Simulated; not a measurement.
`OC(O)Cl` + HI → `OC(Cl)I` + H₂O at 600 K and 1 bar (substitution at a C–O bond).

Program: an electronic-structure code. Geometries: PBE0-D4/def2-TZVP. ΔE: electronic, gas phase. CBS: MP2 limit from def2 TZ/QZ plus the TZ coupled-cluster correction, frozen cores. This one scheme is used for every species. def2 core potentials past Kr. For I outer-core shells are correlated without core-valence functions, which leaves a few kJ/mol of doubt a bond. Each species was taken in one conformer, which may not be the lowest.

```csv
species,CCSD(T)/CBS energy (Eh),H − E (kJ/mol),S (J/(mol·K))
`OC(O)Cl`,-649.97660,167.3,352.7
HI,-298.03592,31.6,227.0
`OC(Cl)I`,-871.63413,127.8,376.8
H₂O,-76.37941,76.8,212.8
```

H − E and S are ideal-gas, rigid-rotor, harmonic terms from PBE0-D4/def2-TZVP, for one conformer and one mirror image of each species. 1 Eh = 2625.50 kJ/mol, R = 8.31446 J/(mol·K).

Q: By hand: ΔE, ΔH, ΔS and ΔG.

A: ΔE = (-871.63413) + (-76.37941) − (-649.97660) − (-298.03592) = -0.00102 Eh = -2.7 kJ/mol. Δ(H − E) = 127.8 + 76.8 − 167.3 − 31.6 = 5.7, so ΔH = 3.0 kJ/mol. ΔS = 376.8 + 212.8 − 352.7 − 227.0 = 9.9 J/(mol·K). ΔG = 3.0 − 600 × (9.9)/1000 = -2.9 kJ/mol.

Q: By hand: the equilibrium constant, and the temperature at which ΔG would vanish if ΔH and ΔS stayed fixed.

A: log₁₀ K = −ΔG/(RT ln 10) = 0.3. ΔG = 0 at ΔH/ΔS = 303 K, though so small a ΔH makes that figure unsure.

TΔS isn't small against ΔH here. The sign of ΔG lies within the doubt. A doubt of 5 kJ/mol in ΔE shifts log₁₀ K by 0.4 here. Other conformers and mirror images would add mixing entropy, several J/(mol·K) or more a flexible species. These are equilibria of isolated gas molecules and say nothing of rates. Largest T1 diagnostic: 0.011 (customary marks: 0.02 for closed shells, 0.045 for open ones).

Wall-clock times of runs on species here (2 to 7 atoms): PBE0-D4/def2-TZVP relaxation (4 runs), 0.8 to 36 s each; PBE0-D4/def2-TZVP vibrational analysis (4 runs), 0.8 s to 2 min each. They ran on 2 threads of Arm Neoverse V1 or Arm Neoverse V2 (where recorded). Some hosts were shared with other jobs. The program was a development build.
